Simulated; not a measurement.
Reactions of C2H6BrFSi, SMILES `C[SiH2]C(F)Br`.

Program: an electronic-structure code. Geometries: PBE0-D4/def2-TZVP. ΔE: electronic, gas phase. CCSD(T)/CBS is the MP2 limit (def2-TZVPP, def2-QZVPP) plus CCSD(T) − MP2 in def2-TZVPP, frozen cores. This one scheme is used for every species. Functionals use def2-TZVPP. For Br outer-core shells are correlated without core-valence functions, which leaves a few kJ/mol of doubt a bond. Scalar relativity is left out up to krypton. One conformer a species, not always the lowest.

| reaction | ωB97X-V (kJ/mol) | PBE-D4 (kJ/mol) | CCSD/CBS(def2) (kJ/mol) | PBE0-D4 (kJ/mol) | CCSD(T)/CBS(def2) (kJ/mol) |
| --- | --- | --- | --- | --- | --- |
| `C[SiH2]C(F)Br` + `FBr` → `C[SiH2]F` + `FC(Br)Br` | -314 | -300 | -330 | -315 | -326 |
| `C[SiH2]C(F)Br` → `FCBr` + `C[SiH]` | 234 | 225 | 221 | 232 | 226 |
| `C[SiH2]C(F)Br` + H₂ → `FC([SiH3])Br` + CH₄ | -21 | -17 | -23 | -19 | -19 |
| `C[SiH2]C(F)Br` + NH₃ → `C[SiH2]C(N)F` + HBr | -16 | -10 | -9 | -13 | -7 |
| `C[SiH2]C(F)Br` + H₂ → `C[SiH2]CBr` + H–F | -109 | -102 | -128 | -115 | -123 |
| `C[SiH2]C(F)Br` + `C[NH][AlH2]` → `C[SiH2][N](C)[AlH2]` + `FCBr` | -62 | -55 | -64 | -61 | -64 |
| `C[SiH2]C(F)Br` + `S[SiH2]Cl` → `C[SiH2]S[SiH2]Cl` + `FCBr` | -74 | -75 | -76 | -80 | -76 |
| `C[SiH2]C(F)Br` + `SS` → `C[SiH2]SS` + `FCBr` | -72 | -75 | -74 | -78 | -74 |

Largest T1 diagnostic: 0.012, for `C[SiH]`.

Wall times of runs on species here (2 to 15 atoms): PBE-D4/def2-TZVPP single point (20 runs), 0.1 to 4.4 s each; PBE0-D4/def2-TZVP vibrational analysis (15 runs), 0.15 s to 3.6 min each. They ran on 2 to 4 threads of various AMD EPYC, Arm Neoverse and Intel Xeon processors (where recorded). Some hosts were shared with other jobs. The program was a development build.
